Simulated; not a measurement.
Species: Mn IV. Configuration: [Ar] 3d4. Calculated with a radial shooting solver on a logarithmic mesh with Libxc functionals: Dirac Kohn-Sham, RPBE, spin-unpolarised, spherical densities, point nucleus; open shells are shared between the two j in proportion to 2j + 1.

Unscreened Slater integrals over Kohn-Sham orbitals (cm^-1). Large and small components are both included. Empty in this configuration: 4s1/2.

\begin{tabular}{lr}
integral & value \\ \hline
F0(3d5/2,3d5/2) & 193090 \\
F2(3d5/2,3d5/2) & 90442 \\
F4(3d5/2,3d5/2) & 56490 \\
F0(3d5/2,3d3/2) & 193400 \\
F2(3d5/2,3d3/2) & 90572 \\
G2(3d5/2,3d3/2) & 90509 \\
G4(3d5/2,3d3/2) & 56532 \\
F0(3d5/2,3p3/2) & 206060 \\
F2(3d5/2,3p3/2) & 98323 \\
G1(3d5/2,3p3/2) & 121850 \\
G3(3d5/2,3p3/2) & 74118 \\
F0(3d5/2,3p1/2) & 206950 \\
G3(3d5/2,3p1/2) & 74391 \\
F0(3d5/2,4s1/2) & 103890 \\
G2(3d5/2,4s1/2) & 13271 \\
F0(3d3/2,3d3/2) & 193700 \\
F2(3d3/2,3d3/2) & 90703 \\
F0(3d3/2,3p3/2) & 206410 \\
F2(3d3/2,3p3/2) & 98480 \\
G1(3d3/2,3p3/2) & 121990 \\
G3(3d3/2,3p3/2) & 74210 \\
F0(3d3/2,3p1/2) & 207300 \\
G1(3d3/2,3p1/2) & 122640 \\
F0(3d3/2,4s1/2) & 103940 \\
G2(3d3/2,4s1/2) & 13193 \\
F0(3p3/2,3p3/2) & 222390 \\
F2(3p3/2,3p3/2) & 111690 \\
F0(3p3/2,3p1/2) & 223420 \\
G2(3p3/2,3p1/2) & 112120 \\
F0(3p3/2,4s1/2) & 106020 \\
G1(3p3/2,4s1/2) & 7998.3 \\
F0(3p1/2,3p1/2) & 224470 \\
F0(3p1/2,4s1/2) & 106130 \\
G1(3p1/2,4s1/2) & 7931.8 \\
F0(4s1/2,4s1/2) & 83854 \\
\end{tabular}

The run behind this took 0.15 s of wall time on one thread (processor not recorded).
